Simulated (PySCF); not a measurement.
The vertical singlet excitations below were computed for one of the candidates. Method used: TDDFT CAM-B3LYP/def2-SVPD, vertical, gas phase, core orbitals frozen in the response (PySCF 2.14.0, density-fitted response routines). Geometries: GFN2-xTB, one conformer each.

| state | ν̃ (cm⁻¹) | f | main configurations (H = HOMO, L = LUMO) |
| --- | --- | --- | --- |
| S1 | 62140 | 0.019 | H→L (60%), H→L+1 (18%) |
| S2 | 65670 | 0.0066 | H-1→L (56%), H→L (11%) |
| S3 | 67720 | 0.0033 | H-2→L (53%), H-1→L+1 (27%) |
| S4 | 68990 | 0.031 | H→L+1 (24%), H-1→L (20%), H→L (15%) |
| S5 | 70920 | 0.0011 | H-3→L (61%), H-3→L+1 (25%) |
| S6 | 71330 | 0.017 | H-4→L (22%), H→L+2 (14%), H-1→L+1 (8%) |
| S7 | 71510 | 0.031 | H→L+2 (25%), H-5→L (12%), H-2→L (9%) |
| S8 | 72730 | 0.0075 | H→L+3 (28%), H→L+5 (14%), H-2→L+2 (10%) |

Triplets computed (Tamm–Dancoff): 7.24, 7.89, 8.14 eV.

Question: Which candidate is it?
A. `C=C[C@H](OC)C(F)F`
B. `CO[Si](F)(CF)OC`
C. `O[Si@@H](S)S[SiH]1CC1`
D. `CC[C@@](C)(F)C(=O)F`

Answer: B. Its S1, at 7.70 eV, is the highest among the candidates; the nearest of the others has S1 at 7.36 eV. S1 is HOMO→LUMO (60%), HOMO→LUMO+1 (18%). Löwdin shares by element: HOMO oxygen 32% or more, carbon 16% or more, fluorine 12% or more, silicon 9% (atoms not listed hold the other 31%); LUMO carbon 30%, silicon 27% (atoms not listed hold the other 43%). At the same level the other candidates give, for their lowest levels:
- `C=C[C@H](OC)C(F)F`: 7.36 eV (f 0.151); 7.66 eV (f 0.019); 7.72 eV (f 0.240); 7.85 eV (f 0.062); 8.31 eV (f 0.037); T1 4.52 eV; HOMO -9.17, LUMO 1.13 eV
- `O[Si@@H](S)S[SiH]1CC1`: 5.64 eV (f 0.005); 6.01 eV (f 0.010); 6.04 eV (f 0.084); 6.20 eV (f 0.009); 6.25 eV (f 0.007); T1 4.99 eV; HOMO -7.93, LUMO 0.71 eV
- `CC[C@@](C)(F)C(=O)F`: 5.98 eV (f 0.003); 8.11 eV (f 0.046); 8.37 eV (f 0.013); 8.76 eV (f 0.016); 9.01 eV (f 0.004); T1 5.41 eV; HOMO -10.63, LUMO 0.31 eV

Conformer computed: `[CH3:1][O:2][Si:3]([F:4])([CH2:5][F:6])[O:7][CH3:8]`: C1–O2–Si3–F4 -60°, O2–Si3–C5–F6 -154°, O2–Si3–O7–C8 175°.

Time and hardware: 4 timed runs behind this (TDDFT CAM-B3LYP/def2-SVPD; inputs of 15 to 16 atoms) needed 58 s to 2.2 min of wall time each, on one thread of various Arm Neoverse processors. The hosts were shared with other jobs.
